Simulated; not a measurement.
Molecular dynamics of FGeH7Si

Input:

```yaml
crystal:
  periodic: [false, false, false]
  atoms:
    - { symbol: Ge, position_ang: [-0.847213, 1.065841, 0.043869] }
    - { symbol: Si, position_ang: [0.728495, -1.203172, -0.292086] }
    - { symbol: H, position_ang: [-0.105086, 2.038625, -0.896032] }
    - { symbol: H, position_ang: [-1.839225, 1.747939, 1.01858] }
    - { symbol: H, position_ang: [-1.687648, 0.032842, -0.780845] }
    - { symbol: H, position_ang: [0.681261, 0.142965, 0.934406] }
    - { symbol: F, position_ang: [0.478891, 1.074227, 1.649353] }
    - { symbol: H, position_ang: [0.79241, -0.906116, -1.767629] }
    - { symbol: H, position_ang: [-0.288355, -2.285267, -0.049726] }
    - { symbol: H, position_ang: [2.08637, -1.707885, 0.140207] }
basis:
  gaussian: { orbitals: def2-SVP }
hamiltonian:
  xc: pbe
  dispersion: d4
md:
  timestep: 0.5
  n_steps: 200
  ensemble: nve
  temperature: 300.0
  initial_velocities: maxwell_boltzmann
  seed: 3516
```

Command:

```bash
$ dft run input.yaml --threads 2 --pin off --max-ram 3072MiB --backend cpu --events-out ev --progress --plain --runs-dir out
```

It starts at the highest image of a converged band. Of that band: Neighbouring images differ by up to 1.5 eV, so the band resolves the path poorly. A vibrational analysis at the climbing image gives one clearly imaginary mode, 939i cm⁻¹: a first-order saddle point.

Output, in part (step lines, the closing report, with atoms numbered from 0):

```
md step     0: t =     0.00 fs  T =   300.0 K  F+E_penalty+E_count = -67197.37192574 eV  E_kin = 0.310224 eV  conserved = -67197.06170175 eV  (26 SCF iters)
md step     1: t =     0.50 fs  T =   297.2 K  F+E_penalty+E_count = -67197.36893972 eV  E_kin = 0.307284 eV  conserved = -67197.06165539 eV  (30 SCF iters)
md step     2: t =     1.00 fs  T =   287.8 K  F+E_penalty+E_count = -67197.35915243 eV  E_kin = 0.297589 eV  conserved = -67197.06156315 eV  (30 SCF iters)
md step     3: t =     1.50 fs  T =   273.2 K  F+E_penalty+E_count = -67197.34395225 eV  E_kin = 0.282508 eV  conserved = -67197.06144399 eV  (30 SCF iters)
md step     4: t =     2.00 fs  T =   255.2 K  F+E_penalty+E_count = -67197.32517845 eV  E_kin = 0.263863 eV  conserved = -67197.06131566 eV  (29 SCF iters)
md step     5: t =     2.50 fs  T =   235.6 K  F+E_penalty+E_count = -67197.30484999 eV  E_kin = 0.243658 eV  conserved = -67197.06119186 eV  (30 SCF iters)
md step     6: t =     3.00 fs  T =   216.5 K  F+E_penalty+E_count = -67197.28492846 eV  E_kin = 0.223842 eV  conserved = -67197.06108620 eV  (29 SCF iters)
md step     7: t =     3.50 fs  T =   199.3 K  F+E_penalty+E_count = -67197.26711587 eV  E_kin = 0.206110 eV  conserved = -67197.06100566 eV  (31 SCF iters)
[... lines left out ...]
Total energy: -67198.60490969 eV, -2469.5031815809 hartree
Atom 0 at    -1.058671     0.853040    -0.310509 Å, force    -0.921509    -0.120132    -0.303282 eV/Å
Atom 1 at     0.468710    -1.013622    -0.372184 Å, force     0.508809    -0.030188    -0.050058 eV/Å
Atom 2 at    -0.546787     2.085768     0.468124 Å, force     0.153305    -0.042821     0.082647 eV/Å
Atom 3 at    -2.559755     0.532500     0.237797 Å, force     1.027697     0.058079    -0.335070 eV/Å
Atom 4 at    -1.194651     1.271924    -1.832851 Å, force    -0.050417    -0.071222     0.428462 eV/Å
Atom 5 at     1.759704     0.631692     2.947571 Å, force     0.059017    -0.496945    -0.056454 eV/Å
Atom 6 at     1.644766     1.546590     3.014510 Å, force    -0.115139     0.450699    -0.040611 eV/Å
Atom 7 at     1.632543    -0.738131    -1.318087 Å, force    -0.402741     0.072050    -0.028483 eV/Å
Atom 8 at    -0.170401    -2.321640    -0.777062 Å, force    -0.061647     0.165477     0.016917 eV/Å
Atom 9 at     1.219556    -1.250110     0.909420 Å, force    -0.197374     0.015003     0.285932 eV/Å
Dipole moment:    -0.000949    -0.318657    -0.024435 e Å
```

The steps, from the saved trajectory:

```tsv
time (fs)	T (K)	potential energy less start (eV)	conserved less start (meV/atom)
0.0	300	0.000	0.00
3.0	216	0.087	0.06
6.0	171	0.135	0.06
9.0	178	0.126	0.02
12.0	124	0.183	0.09
15.0	227	0.075	0.02
18.0	282	0.019	0.04
21.0	299	0.002	0.07
24.0	416	-0.120	0.02
27.0	469	-0.174	0.06
30.0	604	-0.314	0.05
33.0	814	-0.532	0.03
36.0	945	-0.666	0.05
39.0	1124	-0.852	0.02
42.0	1258	-0.991	0.02
45.0	1298	-1.031	0.07
48.0	1423	-1.161	-0.01
51.0	1449	-1.188	0.06
54.0	1502	-1.242	0.06
57.0	1597	-1.342	-0.03
60.0	1528	-1.270	0.04
63.0	1440	-1.178	0.04
66.0	1334	-1.069	0.01
69.0	1197	-0.927	0.05
72.0	1169	-0.898	0.06
75.0	1169	-0.899	0.01
78.0	1125	-0.852	0.04
81.0	1155	-0.884	0.04
84.0	1148	-0.877	0.06
87.0	1223	-0.954	0.04
90.0	1409	-1.147	0.02
93.0	1519	-1.260	0.06
96.0	1596	-1.340	0.01
99.0	1550	-1.293	-0.01
```

All steps were run. The conserved energy stayed within 0.096 meV per atom of its start (net change 0.0022 meV per atom), so the integration is sound. The system heated up, since it started high on the potential surface and ran downhill. A run of 0.1 ps of so small a system gives no equilibrium averages. The orbitals stay closed-shell, which can raise the energy where a bond breaks towards radicals; this wasn't checked here.

The step under study would form Ge1–F7, Si2–H6 and break Ge1–Si2, H6–F7. These pairs go: Ge1–F7 2.08 → 4.34 Å, Si2–H6 1.82 → 3.92 Å, Ge1–Si2 2.78 → 2.41 Å, H6–F7 1.19 → 0.92 Å. In the last frame they stand as before the step (other bonds may differ from the relaxed reactants and products). It ends as FH + GeH6Si. Pairs count as bonded within 1.25 times the sum of covalent radii (0.12 Å more for H–H).

Last frame:

```xyz
10
Properties=species:S:1:pos:R:3
Ge -1.059 0.853 -0.310
Si 0.469 -1.014 -0.372
H -0.547 2.086 0.468
H -2.560 0.532 0.238
H -1.195 1.272 -1.833
H 1.760 0.632 2.948
F 1.645 1.547 3.014
H 1.633 -0.738 -1.318
H -0.170 -2.322 -0.777
H 1.220 -1.250 0.909
```

Run time: 5.1 min on 2 threads of Arm Neoverse V1, with other jobs on the host, peak memory 0.13 GiB.
